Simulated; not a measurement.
Results of a calculation; reference values are marked as such.
W IV, 71 electrons, occupied as [Kr] 4d10 4f14 5s1 5p6 5d3 6p1 (not the ground configuration). Level of theory: scalar-relativistic Kohn-Sham, SCAN, spin-polarised, spherical densities, finite nucleus; open shells are filled with parallel spins first (spin-orbit coupling, left out, can overturn this in heavy ions); meta-GGA in the generalised Kohn-Sham scheme; Fermi nuclear charge, rms radius 5.3658 fm (a radial shooting solver on a logarithmic mesh with Libxc functionals).

Local quantities along the radius. ELF = 1/(1 + alpha^2) is the electron localisation function; alpha = (tau - tau_W)/tau_unif compares the Pauli kinetic energy density with that of the uniform gas (summed over spins); -r V(r) is the screened charge that the Kohn-Sham potential of spin up presents (atomic units); r v_xc is r times the local exchange-correlation potential of spin up (hartree bohr, multiplicative part alone). tau is taken from the large components.

| r (bohr) | ELF | alpha | -r V(r) | r v_xc |
|---|---|---|---|---|
| 0.001951 | 0.999 | 0.02848 | 73.17 | -0.2060 |
| 0.002644 | 0.999 | 0.03353 | 72.85 | -0.2509 |
| 0.003583 | 0.998 | 0.04205 | 72.43 | -0.3057 |
| 0.004856 | 0.997 | 0.05719 | 71.86 | -0.3702 |
| 0.006581 | 0.993 | 0.08619 | 71.11 | -0.4432 |
| 0.008849 | 0.979 | 0.1452 | 70.16 | -0.5220 |
| 0.01199 | 0.925 | 0.2856 | 68.92 | -0.6248 |
| 0.01625 | 0.720 | 0.6234 | 67.36 | -0.7450 |
| 0.02203 | 0.403 | 1.218 | 65.39 | -0.8883 |
| 0.02985 | 0.353 | 1.353 | 62.55 | -0.6924 |
| 0.04014 | 0.584 | 0.8442 | 59.81 | -1.136 |
| 0.05439 | 0.742 | 0.5889 | 55.88 | -1.101 |
| 0.07372 | 0.594 | 0.8259 | 50.84 | -0.5659 |
| 0.09991 | 0.345 | 1.379 | 46.23 | -1.089 |
| 0.1354 | 0.568 | 0.8718 | 40.85 | -1.497 |
| 0.182 | 0.720 | 0.6236 | 34.96 | -1.575 |
| 0.2467 | 0.361 | 1.330 | 28.73 | -1.432 |
| 0.3344 | 0.409 | 1.201 | 22.24 | -1.148 |
| 0.4532 | 0.716 | 0.6297 | 17.00 | -1.822 |
| 0.6142 | 0.545 | 0.9137 | 12.01 | -1.381 |
| 0.8323 | 0.323 | 1.448 | 8.886 | -1.387 |
| 1.119 | 0.518 | 0.9638 | 7.144 | -1.771 |
| 1.517 | 0.513 | 0.9752 | 5.164 | -1.106 |
| 2.055 | 0.242 | 1.771 | 4.328 | -0.9045 |
| 2.786 | 0.201 | 1.996 | 3.988 | -0.8505 |
| 3.775 | 0.231 | 1.826 | 3.614 | -0.5875 |
| 5.076 | 0.063 | 3.844 | 3.254 | -0.2518 |
| 6.879 | 0.002 | 24.38 | 3.109 | -0.1090 |

On this mesh the ELF has minima near r = 0.026, 0.100, 0.29, 0.83, 2.4 bohr, which separate the shells, and maxima near 0.054 (0.74), 0.18 (0.72), 0.45 (0.72), 1.3 (0.58), 3.2 (0.24).

Cost: the calculation behind this took 0.36 s (wall time) on one thread (processor not recorded).
